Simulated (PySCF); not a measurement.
Species: C7H12P (charge +1).
Cartesian coordinates in Å at the PBE0-D3(BJ)/def2-SVP level; atoms count from 1:
```xyz
20
C7H12P angstrom
C      2.1827   -1.5329    0.2872
C      1.9122   -0.3210   -0.2064
P      0.2811    0.4094   -0.1349
C      0.4077    2.1801   -0.4082
C     -0.6175    0.0246    1.4108
C     -1.8784   -0.6351    0.9207
C     -2.0173   -0.8223   -0.3958
C     -0.9060   -0.3590   -1.2993
H      1.4320   -2.1542    0.7874
H      3.1884   -1.9555    0.2053
H      2.6853    0.2749   -0.7044
H     -0.5985    2.6226   -0.3733
H      1.0360    2.6336    0.3723
H      0.8559    2.3730   -1.3942
H     -0.0105   -0.6259    2.0625
H     -0.8045    0.9512    1.9795
H     -2.6369   -0.9442    1.6446
H     -2.8973   -1.3002   -0.8342
H     -0.4226   -1.1858   -1.8462
H     -1.2379    0.3749   -2.0529
```

NICS = −σ at a ghost point: NICS(0) at the centroid of the ring atoms, NICS(1) 1 Å to either side along the normal of their mean plane, zz for the tensor component along that normal. Level: GIAO PBE0/pcSseg-1 (PySCF, non-relativistic, gas phase) on the PBE0-D3(BJ)/def2-SVP geometry, one conformer.

Ring bond lengths (Å), with Mayer bond orders in brackets: P3–C5 1.829 (0.98), C5–C6 1.505 (1.02), C6–C7 1.337 (1.90), C7–C8 1.505 (1.03), C8–P3 1.832 (0.96).

Task: Give the NICS values of each ring in ppm.

Result: 
```json
{"ring": "P3–C5–C6–C7–C8", "type": "5-membered ring with P; formal bonds 1 double, 4 single", "NICS(0)": "-3.4", "NICS(1), two faces": "-3.9 / -3.2", "NICS(1)zz, two faces": "-3.4 / -3.2", "rms pucker (Å)": "0.02", "centre to ring atoms, mean (Å)": "1.36"}
```

Task: What can be read from them?

Result: 
- P3–C5–C6–C7–C8: mean NICS(1)zz -3.3 ppm, shielded. P3, C5, C8 have four or more neighbours, so the value isn't read as a sign of a π ring current.

Task: What is the mean of the two in-plane components of NICS at the second NICS(1) probe listed for ring P3–C5–C6–C7–C8, 1 Å off the ring?

Result: The isotropic value is a third of the trace: (3 × -3.2 − (-3.2))/2 = -3.2 ppm.

Task: How shielded are the nuclei of the rings and their hydrogens (means over atoms taken as equivalent)?

Result: 
| atoms | environment | σ isotropic (ppm) | principal values of the symmetric part, first atom (ppm) |
| --- | --- | --- | --- |
| P3 | phosphonium phosphorus | 295.9 | 258.1, 298.5, 331.3 |
| C5 (×2) | sp3 carbon bound to phosphorus | 147.3 | 125.9, 150.1, 171.3 |
| C6 (×2) | alkene CH carbon | 48.7 | -60.1, 69.7, 136.8 |
| H15 (×2) | methylene hydrogen | 28.13 | 23.8, 26.3, 34.1 |
| H16 (×2) | methylene hydrogen | 28.09 | 23.4, 26.6, 34.2 |
| H17 (×2) | vinylic hydrogen | 24.93 | 22.2, 24.9, 27.5 |

Task: How do the values depend on the level or the medium?

Result: 
```csv
level,"NICS(0), P3–C5–C6–C7–C8","mean NICS(1)zz, P3–C5–C6–C7–C8"
"PBE0/pcSseg-1, gas",-3.4,-3.3
"mPW1PW91/pcSseg-1, gas",-3.4,-3.3
"PBE0/pcSseg-1, IEF-PCM chloroform",-3.3,-3.2
"PBE0/pcSseg-1, IEF-PCM tetrahydrofuran",-3.3,-3.1
```

The geometry is the same throughout; the continuum's cavity takes Bondi-type radii × 1.2.

Wall time of the runs with 20 atoms in the input: mPW1PW91/pcSseg-1 NMR shielding, 39 s; PBE0/pcSseg-1 NMR shielding (3 runs), 40 to 43 s each. They ran on one thread of Arm Neoverse V1. Each time covers all that its run computed. The machines were shared, so the times are rough.
